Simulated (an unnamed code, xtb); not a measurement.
## C2H6BF: where a starting geometry ends

The starting geometry of this gas-phase singlet was built from a drawn formula by distance geometry and a force field; its bonds are those of `C[CH+][BH2-]F`.

```xyz
10

C     0.7041   -0.3781   -0.9019
C    -0.5814   -0.1605   -0.2171
B    -0.9329    1.2805    0.3006
F    -0.0024    1.6712    1.3044
H     1.5816   -0.2141   -0.1770
H     0.7766   -1.4849   -1.1968
H     0.8280    0.2427   -1.7793
H    -1.3449   -0.9277   -0.1947
H    -0.8901    2.0713   -0.6205
H    -2.0562    1.3296    0.7378
```

**Question.** Predict what becomes of its bonds when it is optimised with r2SCAN-D4/def2-SVP.

**Answer.** It rearranges to `CCBF`. Contacts that open: B3–H9 (1.21 → 2.16 Å). Contacts that close: C2–H9 (2.29 → 1.11 Å).

The energy falls by 3.54 eV over 27 steps:

```
step  E − E(last) (eV)
   1             3.543
   4             2.306
   7             0.892
  10             0.155
  13             0.107
  15             0.096
  18             0.066
  21             0.006
  24             0.000
  27             0.000
```

Final geometry (Å):

```xyz
10

C     0.6903   -0.2652   -0.8487
C    -0.7199    0.1753   -0.4606
B    -0.8346    1.2807    0.6345
F     0.2629    1.7889    1.1899
H     1.2378   -0.6637    0.0200
H     0.6814   -1.0476   -1.6234
H     1.2802    0.5802   -1.2369
H    -1.3319   -0.6807   -0.1092
H    -1.2905    0.5382   -1.3397
H    -1.8934    1.7239    1.0296
```

From the same start GFN2-xTB reaches the same bonding as this run.

No frequencies were run, so the end isn't proven a minimum. Run with the unnamed code, 40 s on 2 threads of Arm Neoverse V2, on a shared host.
